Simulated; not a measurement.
Program: an electronic-structure code.

Input:

```yaml
accuracy: low
crystal:
  lattice:
    - [6.065939, 0.0, 0.0]
    - [0.0, 6.065939, 0.0]
    - [0.0, 0.0, 6.065939]
  atoms:
    - { symbol: O, position: [0.47610112, 0.06679286, 0.7575551] }
    - { symbol: H, position: [0.42914752, 0.21722528, 0.810059] }
    - { symbol: H, position: [0.52710698, 0.08292339, 0.60241038] }
    - { symbol: O, position: [0.04226908, 0.27183588, 0.53545969] }
    - { symbol: H, position: [0.0882519, 0.3468792, 0.39322516] }
    - { symbol: H, position: [0.15269989, 0.19408495, 0.61570994] }
    - { symbol: O, position: [0.90011864, 0.05240747, 0.94082036] }
    - { symbol: H, position: [0.81222443, 0.08708015, 1.07228193] }
    - { symbol: H, position: [0.78380845, 0.04091967, 0.83078931] }
    - { symbol: O, position: [0.69334351, 0.66840223, 0.13862218] }
    - { symbol: H, position: [0.84470207, 0.60384204, 0.13807576] }
    - { symbol: H, position: [0.69034585, 0.74777915, -0.00045216] }
    - { symbol: O, position: [0.67574574, 0.5838409, 0.61483502] }
    - { symbol: H, position: [0.67239938, 0.62739322, 0.46219564] }
    - { symbol: H, position: [0.79653287, 0.48318772, 0.65801716] }
    - { symbol: O, position: [0.31094682, 0.51172159, 0.80461372] }
    - { symbol: H, position: [0.44556407, 0.56844621, 0.72362734] }
    - { symbol: H, position: [0.21103381, 0.46918009, 0.68125557] }
    - { symbol: O, position: [0.07982133, 0.49566805, 0.19531449] }
    - { symbol: H, position: [0.14228555, 0.66833507, 0.21391168] }
    - { symbol: H, position: [0.14561583, 0.47022418, 0.04628532] }
    - { symbol: O, position: [0.69521859, 0.07622305, 0.34779137] }
    - { symbol: H, position: [0.71927293, -0.08115767, 0.29680777] }
    - { symbol: H, position: [0.84723124, 0.12675619, 0.41072766] }
    - { symbol: "N", position: [0.24005733, 0.88096305, 0.19134485] }
    - { symbol: H, position: [0.16396584, 0.96165267, 0.06536182] }
    - { symbol: H, position: [0.2409611, 0.9918016, 0.31303833] }
    - { symbol: H, position: [0.40354499, 0.85339256, 0.14065884] }
basis:
  ecutwfc: 420.0
kpoints:
  mp_grid: { grid: [1, 1, 1] }
hamiltonian:
  xc: pbe
  dispersion: d3bj
scf:
  occupations: { method: fermi_dirac, width: 0.05 }
  lower_state_search: "off"
  max_iter: 77
md:
  timestep: 10.0
  n_steps: 25
  ensemble: npt_langevin
  temperature: 300.0
  initial_velocities: maxwell_boltzmann
  seed: 542898
  friction: 0.02
  pressure: 10.0
  fix_cell: [shape]
  masses: [{ species: H, mass: 2.014 }]
```

Launched with:

```bash
$ dft run input.yaml --threads 1 --pin off --max-ram 3072MiB --backend cpu --events-out ev --progress --plain --runs-dir out
```

Question: Is this a sound run?

Answer: The time step is many times too long. The program accepted the input, but its numbers aren't properties of this system. The program failed during the run.

```
md step     0: t =     0.00 fs  T =   289.3 K  F+E_penalty+E_count = -5229.78066443 eV  E_kin = 1.047006 eV  conserved = -5214.94242194 eV  P_inst = 2.2342 GPa  V = 223.2000 Å³  selection 1  (8 SCF iters)
[... lines left out ...]
Error: the trajectory broke down at step 3: the cell has come to a rate or to vectors that no solve can be made at, or its volume has changed by a factor of 2 in that one step. The stress is far from md.pressure or a slab's md.stress_2d (relax the cell to it first: relax.cell), or md.timestep is …
```

The PBE-D3(BJ) dynamics run behind this (28 atoms in its input) lasted 5.4 s of wall time on one thread of AMD EPYC 9R45 (Zen 5). The host was shared, and the program was a development build.
